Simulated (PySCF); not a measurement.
**Finite-field polarisability of K⁻ (potassium, charge -1)**

[Ar] 4s2, closed-shell 1S. Calculation: PySCF 2.14, in aug-cc-pVDZ-X2C; scalar relativity by spin-free X2C-1e. Frozen: [Ar]. Energy changes in a uniform field (μhartree):

| axis | F (au) | HF | MP2 | CCSD | CCSD(T) |
| --- | --- | --- | --- | --- | --- |
| x | 0.00033 | -101.382 | -94.298 | -87.902 | -87.902 |
| x | 0.00066 | -408.395 | -380.868 | -355.082 | -355.082 |

Derive α along x at CCSD(T) from the two fields.

With ΔE = −αF²/2 − γF⁴/24, α = −(16 ΔE(F) − ΔE(2F))/(6F²) = 1609 bohr³.

And the mean polarisability at each level?

HF 1858, MP2 1726, CCSD 1609, CCSD(T) 1609 bohr³.

The polarisability of an anion needs two sets of diffuse s and p functions; this basis lacks them, so these values show the method and not the converged property.

A double-zeta set is small for polarisabilities.
